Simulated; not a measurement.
Reaction (substitution at a C–Si bond): `N#C[SiH2]CF` + ethanol → `CCOC#N` + `FC[SiH3]`

Isolated molecules relaxed with PBE0-D4/def2-TZVP; ΔE leaves out vibrations. CCSD(T)/CBS adds triple-zeta CCSD(T) − MP2 to the extrapolated MP2 energy (def2 sets, frozen cores). DFT in def2-TZVPP. HSE06 is defined as in plane-wave codes. Each species was taken in one conformer, which may not be the lowest.

```tsv
level	ΔE (kcal/mol)	difference from CCSD(T)/CBS
revPBE-D4	20.9	-5.3
BLYP-D4	21.7	-4.5
PBE0-D4	21.9	-4.3
HSE06-D4	22.0	-4.2
BHLYP-D4	23.6	-2.6
PBE-QIDH	23.8	-2.4
r2SCAN	21.8	-4.4
r2SCANh	22.1	-4.1
r2SCAN0	22.6	-3.6
BHLYP	23.5	-2.7
CCSD/def2-SVP	21.6	-4.6
CCSD(T)/def2-SVP	20.9	-5.3
MP2/def2-TZVPP	26.2	0.0
SCS-MP2/def2-TZVPP	26.0	-0.2
HF/def2-QZVPP	24.1	-2.1
CCSD/CBS(def2)	26.6	0.4
CCSD(T)/CBS	26.2	0
```

Largest T1 diagnostic among the species: 0.013.

From r2SCAN to r2SCAN0 (25 % exact exchange), in def2-TZVPP and without D4, ΔE moves by +0.8 kcal/mol. Leaving LDA and LC-ωPBE aside and taking each functional with its dispersion term where it has one, the values, not all of them listed here, spread over 3.5 kcal/mol, from PBE-D4 to ωB97M-V. LDA lies −2.8 kcal/mol from PBE without D4. At CCSD(T), def2-SVP lies −5.3 kcal/mol from the extrapolated value and def2-TZVPP −1.0 kcal/mol.

CCSD(T)/CBS has its own doubt, a few kJ/mol and more with outer-core shells, so smaller differences from it don't rank the levels.

Wall times of runs on species here (8 to 10 atoms): BLYP-D4/def2-TZVPP single point (4 runs), 1 to 2.6 s each; PBE-D4/def2-TZVPP single point (4 runs), 1.2 to 3.2 s each; wB97M-V/def2-TZVPP single point (4 runs), 4.5 to 15 s each; PBE0-D4/def2-TZVP vibrational analysis (4 runs), 55 s to 2.8 min each. They ran on 2 threads of AMD EPYC 9R45 or Arm Neoverse V2 (where recorded). Some hosts were shared with other jobs. The program was a development build.
